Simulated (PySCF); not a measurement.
Several compounds and their computed core spectra got separated.

Level of theory: delta-SCF UKS SCAN, pcX-2 on the ionised atom, pcseg-1 elsewhere, spin-free X2C (PySCF). Geometries: PBE0-D3(BJ)/def2-SVP; isolated species, one conformer each.

Line lists (1s up to Mg, 2p3/2 beyond; areas count atoms within a level, one atom standing for each set equivalent by bonding):
1. N 1s: 404.90 eV; O 1s: 538.57 eV; Si 2p3/2: 107.82 eV
2. C 1s: 290.98 (area 2), 291.51 (area 1), 291.62 (area 1) eV; O 1s: 537.25 eV; S 2p3/2: 173.50 eV
3. C 1s: 286.56 (area 1), 287.11 (area 1), 287.57 (area 1), 288.03 (area 1) eV; O 1s: 532.14 (area 3), 536.22 (area 1) eV; S 2p3/2: 168.78 eV

Structures:
A. `N[SiH](O)O`
B. `CC(C)S(C)(=O)=O`
C. `c1ccoc1S(=O)([O-])=O`

Q: Which list belongs to which compound?

A: 
- 1 = A: no other candidate has this set of levels. N 1s: 404.90 silicon-bound nitrogen; O 1s: 538.57 silanol oxygen (×2); Si 2p3/2: 107.82 oxygen-bound silicon.
- 2 = B: no other candidate has these counts of sites. C 1s: 290.98 methyl carbon (×2), 291.51 sp3 carbon bound to sulfur, 291.62 S-methyl carbon; O 1s: 537.25 sulfonyl oxygen (×2); S 2p3/2: 173.50 sulfonyl sulfur.
- 3 = C: no other candidate has these counts of sites. C 1s: 286.56 aromatic CH carbon, 287.11 aromatic CH carbon, 287.57 substituted aromatic carbon, 288.03 aromatic CH next to a ring oxygen; O 1s: 532.14 oxygen bonded to S (×3), 536.22 furan-type oxygen; S 2p3/2: 168.78 sulfonyl sulfur.

The 2p values aren't plain energy differences: one relaxed spin-free 2p hole is combined with a matrix within the shell (ground-state 2p orbital-energy differences and spin–orbit coupling). 2p3/2, the mean of its two sublevels, lies a third of the splitting below the shell's mean and 2p1/2 two thirds above it; the statistical areas are 2:1.

Time and hardware: 3 timed runs behind this (inputs of 9 to 17 atoms) needed 14 to 96 s of wall time each, on one thread (processor not recorded).
